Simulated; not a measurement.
Reaction (substitution at a C–C bond): `CC(=N)C(C)=O` + `OBS` → `CC(=N)SBO` + `CC=O`

Gas-phase electronic energies from the program, PBE0-D4/def2-TZVP geometries. CCSD(T)/CBS is the MP2 limit (def2-TZVPP, def2-QZVPP) plus CCSD(T) − MP2 in def2-TZVPP, frozen cores. This one scheme is used for every species. DFT in def2-TZVPP. Each species was taken in one conformer, which may not be the lowest.

`CC(=N)C(C)=O`:

Cartesian coordinates in Å:
```
C 0.527 -1.214 -1.346
C 0.251 -0.542 -0.042
N 0.495 -0.991 1.118
C -0.393 0.829 -0.127
C -0.685 1.541 1.157
O -0.644 1.293 -1.213
H 0.987 -2.190 -1.191
H 1.183 -0.593 -1.960
H -0.398 -1.331 -1.915
H 0.926 -1.915 1.070
H -1.150 2.500 0.937
H -1.336 0.931 1.786
H 0.237 1.681 1.725
```

`OBS`:

Cartesian coordinates in Å:
```
O -0.202 0.787 1.254
B -0.007 0.399 -0.026
S 0.106 -1.354 -0.474
H -0.274 0.073 1.893
H 0.089 1.246 -0.860
H 0.289 -1.152 -1.787
```

`CC(=N)SBO`:

Z-matrix (Å, degrees):
```
C
C 1 1.490
H 1 1.089 2 108.1
H 1 1.092 2 111.0 3 -120.4
H 1 1.092 2 111.0 3 120.3
N 2 1.261 1 120.9 3 -0.2
S 2 1.797 1 119.6 3 179.7
H 6 1.019 2 112.7 1 -180.0
B 7 1.812 2 108.5 1 0.7
O 9 1.351 7 119.7 2 -180.0
H 9 1.190 7 122.5 2 0.1
H 10 0.962 9 115.3 7 0.0
```

`CC=O`:

```xyz
7

C    -0.304    0.370    0.434
C     0.380   -0.475   -0.592
O     0.080   -0.518   -1.753
H    -0.690   -0.271    1.233
H    -1.114    0.945   -0.012
H     0.426    1.041    0.898
H     1.223   -1.092   -0.208
```

```
             level  ΔE (kJ/mol)
            PBE-D4         19.3
           ωB97X-V         32.9
               PBE         19.7
              PBE0         26.9
     HF/def2-TZVPP         40.4
CCSD(T)/def2-TZVPP         33.3
    MP2/def2-QZVPP         26.8
      HF/CBS(def2)         39.7
```

(1) What does CCSD(T)/CBS give? (Best estimate.)

Largest T1 diagnostic among the species: 0.014.

Answers

(1) Computed: +30.3 kJ/mol. The listed levels differ from it by -11.0, 2.6, -10.6, -3.4, 10.1, 3.0, -3.5, 9.4 kJ/mol.

In def2-TZVPP, CCSD(T) changes the Hartree–Fock value by −7.1 kJ/mol (the triples alone add −2.7 kJ/mol) and MP2 changes it by −11.7 kJ/mol. From PBE to PBE0 (25 % exact exchange), in def2-TZVPP and without D4, ΔE moves by +7.2 kJ/mol.

CCSD(T)/CBS has its own doubt, a few kJ/mol and more with outer-core shells, so smaller differences from it don't rank the levels.

Wall-clock times of runs on species here (6 to 13 atoms): PBE-D4/def2-TZVPP single point (4 runs), 0.8 to 3.2 s each; PBE0-D4/def2-TZVPP single point (4 runs), 0.75 to 3.8 s each; wB97X-V/def2-TZVPP single point (4 runs), 2 to 9.5 s each; PBE0-D4/def2-TZVP vibrational analysis (3 runs), 20 s to 3.7 min each; MP2/def2-QZVPP single point (3 runs), 4.2 to 48 s each; CCSD(T)/def2-TZVPP single point (4 runs), 6 s to 6.2 min each. They ran on 2 to 4 threads of Arm Neoverse V1 (where recorded). Some hosts were shared, and the program was a development build.
